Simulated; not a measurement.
`O[CH2][Zn][F]` + `[CH2]1[SiH2][GeH2]1` → `[F][Zn][GeH]1[CH2][SiH2]1` + CH₃OH  (formal exchange of groups at a Zn–C bond)

Computed with an electronic-structure code on PBE0-D4/def2-TZVP structures; ΔE is electronic, products minus reactants. CCSD(T)/CBS is the MP2 limit (def2-TZVPP, def2-QZVPP) plus CCSD(T) − MP2 in def2-TZVPP, frozen cores. This one scheme is used for every species. DFT in def2-TZVPP. For Ge outer-core shells are correlated without core-valence functions, which leaves a few kJ/mol of doubt a bond. Scalar relativity is left out up to krypton. One conformer a species, not always the lowest.

Task: Is it downhill or uphill in electronic energy at CCSD(T)/CBS, and by how much? (An estimate is asked.)

Result: The calculation gave: Downhill: ΔE = -112.9 kJ/mol.

Task: What do these levels give: PBE-D4, r2SCAN-D4, r2SCAN0-D4, ωB97X-V, PBE-QIDH, BLYP, r2SCAN, PBE0, CAM-B3LYP, MP2/def2-SVP, MP2/def2-QZVPP, HF/CBS(def2)? (An estimate is asked.)

Result: Computed: PBE-D4 -100.8, r2SCAN-D4 -104.1, r2SCAN0-D4 -111.5, ωB97X-V -103.2, PBE-QIDH -111.8, BLYP -98.9, r2SCAN -103.8, PBE0 -108.1, CAM-B3LYP -101.9, MP2/def2-SVP -119.7, MP2/def2-QZVPP -113.0, HF/CBS(def2) -120.6 kJ/mol.

Largest T1 diagnostic among the species: 0.016.

At CCSD(T), def2-SVP lies −5.4 kJ/mol from the extrapolated value and def2-TZVPP +5.5 kJ/mol. From BLYP to BHLYP (50 % exact exchange), in def2-TZVPP and without D4, ΔE moves by −13.7 kJ/mol. In def2-TZVPP, CCSD(T) changes the Hartree–Fock value by +13.0 kJ/mol (the triples alone add +1.1 kJ/mol) and MP2 changes it by +10.7 kJ/mol.

Wall-clock times of runs on species here (6 to 10 atoms): PBE0-D4/def2-TZVPP single point (4 runs), 1.2 to 3.6 s each on 2 to 4 threads, plus one NVIDIA H100 GPU for one of the runs; CCSD(T)/def2-QZVPP single point, 87 s on 2 threads. They ran on AMD EPYC 7R13 or Arm Neoverse V2 (where recorded). Some hosts and some GPUs were shared with other jobs. The program was a development build.
